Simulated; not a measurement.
Reactions of AlBrH4OSi (`[AlH2][O][SiH2]Br`).

Isolated molecules relaxed with PBE0-D4/def2-TZVP; ΔE leaves out vibrations. CCSD(T)/CBS is the MP2 limit (def2-TZVPP, def2-QZVPP) plus CCSD(T) − MP2 in def2-TZVPP, frozen cores. This one scheme is used for every species. Double bonds are as drawn, so ΔE can hold a change between cis and trans. DFT in def2-TZVPP. B3LYP here is the variant with VWN-RPA as its local correlation; programs differ in this. For Br, Se outer-core shells are correlated without core-valence functions, which leaves a few kJ/mol of doubt a bond. Scalar relativity is left out up to krypton. Each species was taken in one conformer, which may not be the lowest. Close contacts that the SMILES don't draw, and that count in the energies: Al···F 2.08 Å in `C=C(F)[SiH2][O][AlH2]`; S···Al 2.50 Å in `[AlH2][O]CS[SiH3]`.

| reaction | PBE0-D4 (kcal/mol) | ωB97M-V (kcal/mol) | B3LYP-D4 (kcal/mol) | CCSD(T)/CBS(def2) (kcal/mol) |
| --- | --- | --- | --- | --- |
| `[AlH2][O][SiH2]Br` + `C=C(F)CCl` → `C=C(F)[SiH2][O][AlH2]` + `ClCBr` | 32.3 | 30.9 | 31.1 | 31.0 |
| `[AlH2][O][SiH2]Br` + `[SiH3][O][ZnH]` → `[ZnH][O][SiH2]Br` + `[AlH2][O][SiH3]` | -2.5 | -2.6 | -2.1 | -2.5 |
| `[AlH2][O][SiH2]Br` + SiH₄ → `[AlH2][O][SiH3]` + `[SiH3]Br` | 4.7 | 4.6 | 4.8 | 4.5 |
| `[AlH2][O][SiH2]Br` + `N[Si](N)([SiH3])[SiH3]` → `N[Si](N)([AlH2])[SiH3]` + `[SiH3]O[SiH2]Br` | 17.4 | 17.9 | 17.8 | 17.3 |
| `[AlH2][O][SiH2]Br` + `C=[C](O)[AlH2]` → `[AlH2][O][SiH2][AlH2]` + `C=C(O)Br` | 39.7 | 44.1 | 41.7 | 43.6 |
| `[AlH2][O][SiH2]Br` + `C=NCS[SiH3]` → `C=N[SiH2]Br` + `[AlH2][O]CS[SiH3]` | 21.3 | 23.6 | 24.2 | 24.8 |
| `[AlH2][O][SiH2]Br` + `CC[SiH2][AlH2]` → `CC[SiH2]Br` + `[AlH2][O][SiH2][AlH2]` | 4.2 | 4.2 | 3.9 | 4.4 |
| `[AlH2][O][SiH2]Br` + `[SiH3]/N=C\[SeH]` → `[SeH][SiH2]Br` + `[AlH2][O]/C=N\[SiH3]` | 10.6 | 12.0 | 14.1 | 14.0 |
| `[AlH2][O][SiH2]Br` + `[CH3][Al]([OH])[CH2]F` → `[CH3][Al]([OH])[AlH2]` + `FCO[SiH2]Br` | 42.2 | 48.7 | 47.3 | 47.2 |
| `[AlH2][O][SiH2]Br` + `N[SiH3]` → `[SiH3]N[SiH2]Br` + `[OH][AlH2]` | 11.5 | 12.3 | 12.7 | 12.3 |

Largest T1 diagnostic: 0.016, for `[SiH3][O][ZnH]`.

Wall-clock times of runs on species here (5 to 15 atoms): PBE0-D4/def2-TZVPP single point (29 runs), 0.45 to 12 s each on 2 to 4 threads, plus one NVIDIA H100 GPU for one of the runs; PBE0-D4/def2-TZVP vibrational analysis (19 runs), 9 s to 6.2 min each on 2 to 4 threads, plus one NVIDIA H100 GPU for one of the runs. They ran on various AMD EPYC, Arm Neoverse and Intel Xeon processors (where recorded). Some hosts and some GPUs were shared with other jobs. The program was a development build.
